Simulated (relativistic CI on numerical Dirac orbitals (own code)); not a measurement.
## Rf⁶⁹⁺: sensitivity of the levels to the model

Base calculation: Dirac-Coulomb-Breit CI, separate exchange-only KLI orbitals for each configuration, a model potential for QED, unscaled Slater integrals.

CI space (outside the closed core [Ar] 3d10): 4s²4p⁵, 4s²4p⁴4d, 4s4p⁶, 4s²4p⁴4f, 4s4p⁵4d, 4s4p⁵4f, 4s²4p³4d4f, 4s4p⁴4d², 4p⁶4d, 4p⁶4f, 4p⁵4d², 4p⁴4d³, 4p⁴4d²4f. Double excitations out of closed p, d and f shells are left out; levels of such configurations are missing from the list, as are those of other unlisted configurations, and high levels can miss mixing partners.

Variants: (1) QED terms removed; (2) only the first 3 configurations. Shifts of the energy above 4s²4p⁵ ²P°3/2, in eV, for the lowest level and the first level of each name with at least 55 % of one term (blank where a level changes its place among those of its configuration and J or its character, or is not in the variant):

| Level | Base | Δ(1) | Δ(2) |
| --- | --- | --- | --- |
| 4s²4p⁵ ²P°3/2 | 0.000 | 0.000 | 0.000 |
| 4s²4p⁴4d ²D3/2 | 282.077 | +1.352 | +1.512 |
| 4s²4p⁴4d ⁴F9/2 | 377.124 | +1.128 | +1.483 |
| 4s²4p⁴4d ²P1/2 | 384.558 | +1.142 | +2.562 |
| 4s²4p⁴4d ²D5/2 | 398.778 | +1.130 | +1.994 |
| 4s²4p⁵ ²P°1/2 | 604.000 | +0.060 | +1.788 |
| 4s²4p⁴4f ⁴D°1/2 | 697.127 | +1.411 |  |
| 4s²4p⁴4f ⁴G°11/2 | 730.388 | +1.297 |  |
| 4s²4p⁴4f ²F°7/2 | 739.531 | +1.306 |  |
| 4s4p⁶ ²S1/2 | 802.179 | +4.349 | +4.313 |
| 4s²4p⁴4d ⁴D1/2 | 855.088 | +1.433 | +3.050 |
| 4s²4p⁴4d ²G7/2 | 869.737 | +1.406 | +3.259 |
| 4s²4p⁴4d ²G9/2 | 984.581 | +1.190 | +3.042 |

At this charge energies of transitions that change n are usually good to better than 1 %, and those within a shell (Δn = 0) to a few per cent.

Ionisation energy from the two ground configurations alone: base 5209.67 eV; QED terms removed 5210.75 eV. The NIST ASD value (theoretical) is 5210 eV.

LS names give the leading component of a level, which can be under half, so a name can repeat, a term be missing and a line seem to break the LS rules.

Run times: 3 timed runs behind this took 0.1 to 1.6 s of wall time each, on one thread of Arm Neoverse V2. The hosts were shared with other jobs.
